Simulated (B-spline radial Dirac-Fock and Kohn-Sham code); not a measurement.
# Cf⁵⁺: photoemission with 1850 eV photons

System: californium as Cf⁵⁺, [Rn] 5f7.

Input of the calculation (task.json; shells as n, l, electrons):

```json
{"items": [{
  "Z": 98,
  "q": 5,
  "cfg": [[1, 0, 2], [2, 0, 2], [2, 1, 6], [3, 0, 2], [3, 1, 6], [3, 2, 10], [4, 0, 2], [4, 1, 6], [4, 2, 10], [4, 3, 14], [5, 0, 2], [5, 1, 6], [5, 2, 10], [5, 3, 7], [6, 0, 2], [6, 1, 6]],
  "A": 251,
  "rrms": 5.8435,
  "do": ["binding", "quiet", "photo"],
  "hv": [37.4, 47.2, 47.8, 51.0, 169.0, 302.0, 663.0, 757.0, 806.0, 956.0, 1310.0, 1650.0, 1850.0, 2700.0, 4640.0, 6190.0, 19400.0, 21100.0, 24500.0, 39000.0, 50200.0, 63700.0, 75400.0, 93700.0]
}]}
```

Launch: `python xray_run.py task.json out`

Level of theory: Dirac-Hartree-Slater photoionisation with all multipoles and Dirac-Fock thresholds; a radial B-spline solver. The asymmetry parameter β is from the dipole term alone. Kinetic energies are from the vacuum level. Open shells are spread statistically over j, without multiplet splitting.

The last column is dσ/dΩ = σ/(4π) · [1 + β P₂(cos θ)] at θ = 0° from the polarisation vector of linearly polarised light.

```
subshell  electrons  binding (eV)  kinetic (eV)  σ (kb)     β  dσ/dΩ (kb/sr)
   4p1/2          2        1706.9         143.1    16.7  0.02           1.36
   4p3/2          4        1373.7         476.3    91.7  0.71           12.5
   4d3/2          4        1072.8         777.2     131  0.60           16.8
   4d5/2          6        1013.0         837.0     199  0.96           30.9
   4f5/2          6         614.9        1235.1     231  0.94           35.6
   4f7/2          8         599.0        1251.0     292  0.96           45.5
      5s          2         497.5        1352.5    8.15  1.47           1.60
   5p1/2          2         417.8        1432.2    7.32  1.33           1.35
   5p3/2          4         334.0        1516.0    26.9  1.27           4.87
   5d3/2          4         214.2        1635.8    29.6  1.07           4.88
   5d5/2          6         201.4        1648.6    43.1  1.32           7.94
   5f5/2          3         73.50        1776.5    12.8  1.10           2.14
   5f7/2          4         71.60        1778.4    16.0  1.11           2.68
      6s          2         126.6        1723.4    2.01  1.53          0.404
   6p1/2          2         98.89        1751.1    1.64  1.43          0.318
   6p3/2          4         82.25        1767.7    5.29  1.34          0.987
```

Branching ratios of the spin-orbit partners (statistical value in brackets): 4p 5.48 (2.00), 4d 1.51 (1.50), 4f 1.27 (1.33), 5p 3.68 (2.00), 5d 1.46 (1.50), 5f 1.25 (1.33), 6p 3.22 (2.00).

Run: 12 s of CPU time on 1 thread of Neoverse-N1 (shared host), peak memory 0.43 GiB.
